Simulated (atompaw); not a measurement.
# Plane-wave convergence, PAW (atompaw) potential for lead

```
Element                 : lead
Generator               : atompaw 4.2.0.5
Type                    : PAW
Functional              : LDA (PW92)
Relativity              : scalar-relativistic
Frozen core             : [Kr] 4d10 4f14 5s2
Valence charge          : 20
Reference configuration : 5p6 5d10 6s2 6p2
Partial waves           : 6s (bound): rc 2.30 bohr; 6s channel at 2.1 Ry: rc 1.95 bohr; 5p (bound): rc 1.40 bohr; 6p (bound): rc 1.35 bohr; 5d (bound): rc 2.30 bohr; 5d channel at -1.05 Ry: rc 2.30 bohr
Local potential         : troulliermartins scheme with l = 3 at 0 Ry, radius 2.20 bohr
Core correction         : smooth core density matched at 2.05 bohr
Augmentation charge     : besselshape compensation charge, radius 1.75 bohr; PAW radius 2.30 bohr; waves and projectors: custom polynom vanderbiltortho
```

The pseudo-atom Hamiltonian at the reference potential is diagonalised in spherical Bessel functions j_l(qr) that vanish at 20 bohr, with q² up to the cutoff. All-electron valence levels (Ry): 6s -0.9056, 5p -6.3181, 6p -0.2723, 5d -1.5650.

Task: How do the lowest levels (Ry) of each channel move with the cutoff, and are there ghosts?

Result:

```csv
cutoff (Ry),s #1,s #2,p #1,p #2,p #3,d #1,d #2,f #1,Σ f·Δε (mRy)
8,-0.9021,-0.0415,-3.7386,-0.1007,0.0467,-1.0171,0.0495,0.1052,21306.1
12,-0.9055,-0.0419,-4.9738,-0.1606,0.0366,-1.5005,0.0474,0.1052,8934.3
21,-2.1978,-0.9055,-6.0910,-0.2447,0.0273,-1.5631,0.0471,0.1052,1437.8
30,-2.8971,-0.9056,-6.3013,-0.2695,0.0250,-1.5645,0.0471,0.1052,111.8
45,-2.9713,-0.9056,-6.3155,-0.2720,0.0248,-1.5649,0.0471,0.1052,17.1
55,-2.9745,-0.9056,-6.3167,-0.2721,0.0248,-1.5650,0.0471,0.1052,9.4
80,-2.9760,-0.9056,-6.3180,-0.2723,0.0248,-1.5650,0.0471,0.1052,0.7
100,-2.9760,-0.9056,-6.3181,-0.2723,0.0248,-1.5650,0.0471,0.1052,0.4
400,-2.9760,-0.9056,-6.3181,-0.2723,0.0248,-1.5650,0.0471,0.1052,0.0
```

Result: ghost state, extra bound levels that the all-electron valence spectrum of the same l lacks: s at -40.5 eV (a true bound ghost makes a file unfit for plane-wave use); 10 mRy is reached at 55 Ry and 1 mRy at 80 Ry.

Run time: the atompaw run behind this took 9.6 s of wall time on one thread (processor not recorded).
